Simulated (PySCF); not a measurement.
**[Cr(CNH)6]2+: what the settings change**

The complex [Cr(CNH)6]2+ (charge +2) contains Cr(II), shell d4. The structure is a PBE0-D3(BJ)/def2-SVP, IEF-PCM water geometry optimised for multiplicity 3; coordination octahedral, point group C2h, metal–donor distances 2.00–2.03 Å.

```
19

Cr    0.000    0.000    0.000
C     0.074    2.027    0.008
N     0.130    3.183    0.018
H     0.185    4.195    0.028
C    -0.074   -2.027   -0.008
N    -0.130   -3.183   -0.018
H    -0.185   -4.195   -0.028
C     0.008    0.008    2.001
N     0.016    0.016    3.161
H     0.028    0.028    4.173
C    -0.008   -0.008   -2.001
N    -0.016   -0.016   -3.161
H    -0.028   -0.028   -4.173
C     2.027    0.074    0.008
N     3.183    0.130    0.018
H     4.195    0.185    0.028
C    -2.027   -0.074   -0.008
N    -3.183   -0.130   -0.018
H    -4.195   -0.185   -0.028
```

Method (PySCF 2.14, density fitting): CASSCF(4,5) with orbitals averaged over all microstates of the shell, strongly contracted NEVPT2 on the averaged canonical orbitals; basis x2c-TZVPall on the metal, x2c-SVPall elsewhere; spin-free X2C; IEF-PCM water; spin-orbit coupling by state interaction with the mean-field operator over all roots.

Base run: NEVPT2 ground state 3Bg (from 3T1g), next 3Bg (from 3T1g) at 964, then 3Ag (from 3T1g) at 989 cm⁻¹, 10Dq(CASSCF) 27101, B(CASSCF) 799, ζ 210 cm⁻¹, D 13.18 cm⁻¹, g 1.968 2.155 2.161, μeff(300 K) 3.12 μB.

Q: What happens with orbitals averaged over the highest spin alone?

A: NEVPT2 ground state 3Bg (from 3T1g), next 3Bg (from 3T1g) at 922, then 3Ag (from 3T1g) at 936 cm⁻¹, 10Dq(CASSCF) 27250, B(CASSCF) 858, ζ 220 cm⁻¹, D 15.40 cm⁻¹, g 1.961 2.171 2.179, μeff(300 K) 3.15 μB.

NEVPT2 lifts 3Ag from 22509 to 31826 cm⁻¹; on the d shell alone it tends to overshoot states that fill the eg-type orbitals. An active orbital has only 0.71 squared overlap with the free ion's shell, so the metal shell alone is a small active space here.

Cost: of two timed runs behind this (inputs of 19 atoms), the shorter took 44 s of wall time and the longer 47 s, on one thread of Arm Neoverse V2. The hosts were shared with other jobs.
